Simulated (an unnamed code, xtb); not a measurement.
## Ranking isomers of C3H3BO

4 gas-phase structures of C3H3BO, found in a search over its isomers (lower ones may exist). Each was relaxed with GFN2-xTB:

A. `O=BC1C=C1`, a singlet
B. `C#CCB=O`, a singlet
C. `CC#CB=O`, a singlet
D. `CB=C=C=O`, a singlet

**Question.** Make a reasoned guess at their ranking by r2SCAN-D4/def2-SVP single-point energy.

**Answer.** Calculated order at r2SCAN-D4/def2-SVP: C (0.0), B (15.7), D (20.5), A (30.1) kcal/mol.

Energies above the lowest of each column, in kcal/mol; the last columns are at PBE0-D3(BJ)/def2-SVP geometries and were run for some of them only (a dash: not run or not comparable):

```tsv
structure	GFN2-xTB	HF/STO-3G	r2SCAN-D4/def2-SVP	PBE0-D3(BJ)/def2-SVP	CCSD(T)/def2-SVP + ΔMP2/def2-TZVPP
C	0.0	0.0	0.0	0.0	0.0
B	10.3	14.7	15.7	13.4	11.8
D	34.6	55.8	20.5	22.7	29.7
A	29.7	41.4	30.1	–	–
```

Every level run on C puts it lowest or level with the lowest. Flexible structures stand in one conformer each, not always the lowest. Frequencies (PBE0-D3(BJ)/def2-SVP) were run for B, C, D alone. The ΔMP2 step shifts differences by up to 3.4 kcal/mol, which makes them less sure. Large T1 diagnostics make some coupled-cluster values less sure. ΔMP2 is the change of the MP2 energy from the smaller to the larger basis.

Over these structures GFN2-xTB departs from r2SCAN-D4/def2-SVP by 6.0 kcal/mol on average once a common shift is removed. The r2SCAN-D4/def2-SVP energy: about 2.1 s on a shared host (unnamed code).
